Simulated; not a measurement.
Reaction (formal exchange of groups at the Si–C bond): `C[SiH](Cl)C#C[Si](F)(F)Cl` + `BO` → `OB[Si](F)(F)Cl` + `C#C[SiH](C)Cl`

Calculated with an electronic-structure code (gas phase, PBE0-D4/def2-TZVP geometries, no zero-point term in ΔE). CBS: MP2 limit from def2 TZ/QZ plus the TZ coupled-cluster correction, frozen cores. This one scheme is used for every species. DFT in def2-TZVPP. Each species was taken in one conformer, which may not be the lowest.

```csv
species,r2SCAN0-D4 energy (Eh)
`C[SiH](Cl)C#C[Si](F)(F)Cl`,-1815.90272
`BO`,-101.87970
`OB[Si](F)(F)Cl`,-1050.81167
`C#C[SiH](C)Cl`,-866.94844
```

(1) Work out ΔE.

Largest T1 diagnostic among the species: 0.014.

Answers

(1) ΔE = (-1050.81167) + (-866.94844) − (-1815.90272) − (-101.87970) = 0.02231 Eh = +14.0 kcal/mol. CCSD(T)/CBS gives +13.9 kcal/mol.

From BLYP to BHLYP (50 % exact exchange), in def2-TZVPP and without D4, ΔE moves by +1.9 kcal/mol. Leaving LDA and LC-ωPBE aside and taking each functional with its dispersion term where it has one, the values, not all of them listed here, spread over 3.2 kcal/mol, from PBE-D4 to BHLYP-D4.

Wall times of runs on species here: PBE0-D4/def2-TZVP vibrational analysis (4 runs), 13 s to 2.6 min each. They ran on 2 to 4 threads (processor not recorded), plus one NVIDIA H100 GPU for one of the runs. Some shared GPUs; development build.
